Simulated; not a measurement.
Initial-state core-level shifts of neutral hassium when its valence configuration changes from [Rn] 5f14 6d6 7s2. Method: scalar-relativistic Kohn-Sham, LDA (Slater exchange, Perdew-Wang correlation), spin-polarised, spherical densities, finite nucleus; open shells are filled with parallel spins first (spin-orbit coupling, left out, can overturn this in heavy ions); Fermi nuclear charge, rms radius 5.97 fm (estimated from 0.836 A^(1/3) + 0.57 fm); computed with a radial shooting solver on a logarithmic mesh with Libxc functionals. Shifts are changes of the shell-averaged eigenvalues in eV (positive: less bound); the change of the density at the nucleus, which sets a Mossbauer isomer shift, is in e/bohr^3, on a base of 2.807e+07.

valence                    1s       2s       5p       5d  density at nucleus
5f14 6d7 7s1           +1.247   +1.324   +1.306   +1.313                -966
5f14 6d6 7s1 7p1       -1.964   -1.937   -1.950   -1.949                -850
5f14 6d5.5 7s2 7p0.5   -1.752   -1.780   -1.772   -1.775                +112
5f13 6d6 7s2 7p1      -11.169  -11.641  -11.201  -10.715                +838
5f12 6d9 7s1          -13.455  -14.207  -13.318  -12.309                 +84
5f14 6d6.5 7s1.5       +0.640   +0.679   +0.669   +0.673                -490
5f11 6d9 7s1 7p1      -24.992  -26.246  -24.707  -23.148                +771
5f13.5 6d6 7s2 7p0.5   -5.527   -5.757   -5.555   -5.317                +412
5f14 6d6 7s1.5 7p0.5   -1.040   -1.026   -1.032   -1.031                -407

Time and hardware: 10 timed runs behind this took 0.27 to 0.32 s of wall time each (median 0.29 s), on one thread (processor not recorded).
